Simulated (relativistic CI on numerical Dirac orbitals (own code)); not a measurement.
# Hyperfine structure of Pa¹²⁺, mass number 231

Method of calculation: Dirac-Coulomb-Breit CI, orbitals from a KLI potential per configuration, QED by a radiative potential, unscaled Slater integrals (own radial code, finite nucleus).

Configuration list (outside the closed core [Xe] 4f14): 5d10 6s, 5d10 6p, 5d10 5f, 5d10 6d, 5d9 6s 5f, 5d10 6f, 5d9 6s2, 5d10 6g, 5d10 7s, 5d9 6s 6p, 5d10 7p, 5d9 6s 5g. Double excitations out of closed p, d and f shells are left out; levels of such configurations are missing from the list, as are those of other unlisted configurations, and high levels can miss mixing partners.

Nuclear spin I = 3/2, μ = 1.99 μN, Q = -1.72 b (tables of Stone and Pyykkö). The electronic factors are computed for point nuclear moments, without core polarisation or the Bohr-Weisskopf and QED corrections.

```
          Level   E (eV)  A (GHz)  B (GHz)
 5d10 6s 2S_1/2   0.0000    379.3         
5d10 6p 2P°_1/2  21.0109    113.8         
5d10 6p 2P°_3/2  34.4911    9.061    -23.2
5d10 5f 2F°_5/2  35.4356    1.493    -1.92
5d10 5f 2F°_7/2  36.3429   0.7787     -2.1
 5d9 6s2 2D_5/2  66.1996    4.468     11.9
 5d10 6d 2D_3/2  66.4482    3.498     -3.2
 5d10 6d 2D_5/2  68.8470    1.521    -2.57
```

Levels with J = 0, under 50 % of one LS term, or S terms without an open s electron are left out. Small factors come from cancelling terms and can be off by tens of per cent or more.

At this charge transitions that keep the count of f electrons are usually good to a few per cent. Levels and lines within the n = 5 or 6 shells can be off by up to 10 % or somewhat more, and those that change n by about 2 %, since core polarisation is missing. Levels that differ in their count of f electrons can be misplaced by several ten thousand cm⁻¹, since the correlation energy of f electrons is missing or only estimated; rates across such gaps can be off by orders of magnitude.

Task: Give the hyperfine levels of 5d10 6s 2S_1/2 relative to its centre of gravity.

Result: With K = F(F + 1) − I(I + 1) − J(J + 1), E = AK/2: F = 1: -474.1, F = 2: 284.5 GHz.

LS names give the leading component of a level, which can be under half, so a name can repeat, a term be missing and a line seem to break the LS rules.

The calculation behind this took 0.82 s of wall time on one thread of Intel Xeon 6975P-C (Granite Rapids). The host was shared with other jobs.
